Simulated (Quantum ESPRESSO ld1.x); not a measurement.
All-electron atom: Cf8+ in [Rn] 5f4. Method: scalar-relativistic Kohn-Sham, revPBE, spin-unpolarised, spherical densities, point nucleus; computed with ld1.x of Quantum ESPRESSO 7.5.

Unscreened Slater integrals over Kohn-Sham orbitals (cm^-1).

| integral | value |
|---|---|
| F0(5f,5f) | 205740 |
| F2(5f,5f) | 105740 |
| F4(5f,5f) | 70436 |
| F6(5f,5f) | 52256 |
| F0(5f,6p) | 160400 |
| F2(5f,6p) | 70643 |
| G2(5f,6p) | 38915 |
| G4(5f,6p) | 30616 |
| F0(5f,6s) | 179240 |
| G3(5f,6s) | 51594 |
| F0(5f,5d) | 228150 |
| F2(5f,5d) | 114410 |
| F4(5f,5d) | 75746 |
| G1(5f,5d) | 139940 |
| G3(5f,5d) | 87605 |
| G5(5f,5d) | 62993 |
| F0(6p,6p) | 140800 |
| F2(6p,6p) | 77895 |
| F0(6p,6s) | 150740 |
| G1(6p,6s) | 95215 |
| F0(6p,5d) | 168750 |
| F2(6p,5d) | 60715 |
| G1(6p,5d) | 17499 |
| G3(6p,5d) | 17287 |
| F0(6s,6s) | 164610 |
| F0(6s,5d) | 191500 |
| G2(6s,5d) | 33504 |
| F0(5d,5d) | 260880 |
| F2(5d,5d) | 138450 |
| F4(5d,5d) | 94797 |

Derived for the open shells (J is the average intra-shell exchange parameter used in DFT+U). 5f: F4/F2 = 0.666, F6/F2 = 0.494, J = (286 F2 + 195 F4 + 250 F6)/6435 = 8864 cm^-1.

Cost: the calculation behind this took 0.85 s of wall time on one thread of Intel Xeon at 2.6 GHz. The host was shared, so the time is rough.
